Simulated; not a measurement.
Results of a calculation; reference values are marked as such.
Species: the phosphorus ion P+. Configuration: [Ne] 3s2 3p2 (the NIST ground configuration). Code: a radial shooting solver on a logarithmic mesh with Libxc functionals. Model: scalar-relativistic Kohn-Sham, RPBE, spin-polarised, spherical densities, point nucleus; open shells are filled with parallel spins first.

Unscreened Slater integrals over Kohn-Sham orbitals (cm^-1). They are taken over the spin-up orbitals. Empty in this configuration: 3d.

integral,value
"F0(3p,3p)",93771
"F2(3p,3p)",47752
"F0(3p,3s)",100460
"G1(3p,3s)",66476
"F0(3p,2p)",127470
"F2(3p,2p)",19933
"G0(3p,2p)",7973.0
"G2(3p,2p)",7798.2
"F0(3p,2s)",126320
"G1(3p,2s)",6165.9
"F0(3p,3d)",68065
"F2(3p,3d)",29464
"G1(3p,3d)",35478
"G3(3p,3d)",20818
"F0(3s,3s)",108840
"F0(3s,2p)",144350
"G1(3s,2p)",10089
"F0(3s,2s)",143350
"G0(3s,2s)",8049.0
"F0(3s,3d)",70684
"G2(3s,3d)",23616
"F0(2p,2p)",416220
"F2(2p,2p)",191810
"F0(2p,2s)",396490
"G1(2p,2s)",235950
"F0(2p,3d)",77502
"F2(2p,3d)",6216.8
"G1(2p,3d)",2654.2
"G3(2p,3d)",1475.7
"F0(2s,2s)",383590
"F0(2s,3d)",77492
"G2(2s,3d)",2021.5
"F0(3d,3d)",55481
"F2(3d,3d)",26144
"F4(3d,3d)",16369

Derived for the open shells (J is the average intra-shell exchange parameter used in DFT+U). 3p: J = F2/5 = 9550 cm^-1; in LS coupling 1D lies 6 F2/25 = 11460 cm^-1 above 3P.

The run behind this took 0.17 s on one thread of Arm Neoverse N1. The host was shared, so the time is rough.
